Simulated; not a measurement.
Series: Si29H36, core. Isolated molecules, 0 K electronic values unless said otherwise. Each species was relaxed from one start; no search for lower structures was made at this level. In the def2 sets, heavy atoms carry core potentials.

The LUMO from two functionals at the same geometries (PBE-D3(BJ)/def2-SVP), both: PBE-D3(BJ)/def2-SVP and CAM-B3LYP-D3(BJ)/def2-SVP.

```
species                                                      CAM-B3LYP-D3(BJ)/def2-SVP (eV)
-----------------------------------------------------------  ------------------------------
central Si replaced by C (CSi28H36 (central Si replaced))                             -0.78
central Si replaced by Ge (GeSi28H36 (central Si replaced))                           -0.73
central Si replaced by Sn (SnSi28H36 (central Si replaced))                           -0.73
central Si replaced by S (SSi28H36 (central Si replaced))                             -0.86
central Si replaced by Se (SeSi28H36 (central Si replaced))                           -1.35
central Si removed (Si28H36 (central vacancy))                                        -0.70
```

### Question
What does PBE-D3(BJ)/def2-SVP give for each?

### Answer

- central Si replaced by C (CSi28H36 (central Si replaced)): -2.63
- central Si replaced by Ge (GeSi28H36 (central Si replaced)): -2.49
- central Si replaced by Sn (SnSi28H36 (central Si replaced)): -2.49
- central Si replaced by S (SSi28H36 (central Si replaced)): -2.66
- central Si replaced by Se (SeSi28H36 (central Si replaced)): -2.87
- central Si removed (Si28H36 (central vacancy)): -2.51
Over these rows, drawn at random from the members with no instability flagged (it was tested for open shells, ions and some series alone), PBE minus CAM-B3LYP-D3(BJ): mean -1.75 eV, from -1.85 eV to -1.52 eV.
